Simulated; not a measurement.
Effect of the nuclear size on neutral radon, [Rn]. Calculated with a radial shooting solver on a logarithmic mesh with Libxc functionals: Dirac Kohn-Sham, exchange-only LDA, spin-unpolarised, spherical densities, finite nucleus; Fermi nuclear charge, rms radius 5.6915 fm. The rms radius is varied about that value; shifts are against it.

| rms radius (fm) | total energy shift (eV) | density at nucleus (e/bohr^3) | 1s1/2 shift (meV) | 2s1/2 shift (meV) | 5p1/2 shift (meV) | 6s1/2 shift (meV) | 6p1/2 shift (meV) | 6p3/2 shift (meV) | 7s1/2 (empty) shift (meV) |
|---|---|---|---|---|---|---|---|---|---|
| 4.6784 | -66.2 | 4.116e+06 | -26100 | -4130 | -0.351 | -8.54 | 0.170 | 0.535 | -0.456 |
| 5.1394 | -36.9 | 3.933e+06 | -14500 | -2300 | -0.198 | -4.76 | 0.094 | 0.299 | -0.254 |
| 5.6915 | 0 | 3.744e+06 | 0.000 | 0.000 | 0.000 | 0.000 | 0.000 | 0.000 | 0.000 |
| 6.0956 | 28.2 | 3.622e+06 | 11100 | 1760 | 0.157 | 3.64 | -0.072 | -0.229 | 0.194 |
| 6.7957 | 79.4 | 3.435e+06 | 31300 | 4950 | 0.451 | 10.2 | -0.201 | -0.643 | 0.547 |

Slopes of the eigenvalues against <r^2> in GHz/fm^2, as finite differences over the two radii next to the reference (eigenvalue slopes, not the field-shift constants of lines): 1s1/2 578000, 2s1/2 91400, 5p1/2 7.99, 6s1/2 189, 6p1/2 -3.74, 6p3/2 -11.9, 7s1/2 (empty) 10.1.

Time and hardware: 5 timed runs behind this needed 0.24 to 0.26 s of wall time each (median 0.25 s), on one thread (processor not recorded).
